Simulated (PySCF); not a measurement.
CHO (SMILES [CH-]=O), charge -1, singlet, at the geometry optimised at the base level (in this run its highest filled SCF level lies above zero, so its values depend strongly on the basis, on diffuse functions most of all). Base run: HF/3-21G, frequencies (PySCF).

Here is a job for PySCF.
```python
from pyscf import gto, scf
from pyscf.hessian import thermo

mol = gto.Mole()
mol.atom = '''
    O     0.00000000   -0.00245607    0.61336819
    C     0.00000000    0.16619573   -0.61859681
    H     0.00000000   -0.97752588   -1.19536469
'''
mol.basis = '3-21g'
mol.charge = -1
mol.verbose = 3
mol.build()

mf = scf.RHF(mol)
mf.kernel()
hess = mf.Hessian().kernel()
freq = thermo.harmonic_analysis(mf.mol, hess)
print('frequencies / cm-1', freq['freq_wavenumber'].round(1))
th = thermo.thermo(mf, freq['freq_au'], 298.15, 101325)
thermo.dump_thermo(mf.mol, th)
```

Each row names what was changed in the base input (with any setting that the change needs).

```
change                                             lowest frequency (cm⁻¹, imaginary negative)  highest frequency (cm⁻¹)  ZPE (kcal/mol)  G - E (kcal/mol)  S (cal/mol/K)  symmetry number
-------------------------------------------------  -------------------------------------------  ------------------------  --------------  ----------------  -------------  ---------------
base                                                                                      1181                      1806            6.31             -7.09           53.0                1
basis, same geometry = def2-TZVP                                                          1055                      1718            5.96             -7.45           53.0                1
basis, same geometry = STO-3G                                                             1648                      2145            7.98             -5.42           52.9                1
pressure (Pa) = 1000                                                                      1181                      1806            6.31             -9.83           62.1                1
temperature (K) = 1500                                                                    1181                      1806            6.31            -82.99           70.2                1
geometry = the start, not optimised at this level                                         1307                      2737            8.39             -4.83           52.3                1
isotope = D at atom 3                                                                      917                      1699            5.31                 -              -                -
geometry = optimised, then displaced by 0.05 Å                                            1405                      2034            7.17             -6.16           52.7                1
basis, same geometry = cc-pVDZ                                                               …                         …               …                 …           53.0                1
```

Task: What belongs in the gaps?

Result: 
- basis, same geometry = cc-pVDZ, lowest frequency (cm⁻¹, imaginary negative): 1145
- basis, same geometry = cc-pVDZ, highest frequency (cm⁻¹): 1816
- basis, same geometry = cc-pVDZ, ZPE (kcal/mol): 6.20
- basis, same geometry = cc-pVDZ, G - E (kcal/mol): -7.20

Harmonic values, unscaled, for an ideal gas; the base geometry was optimised at the base level, and rows that don't name a geometry use it.
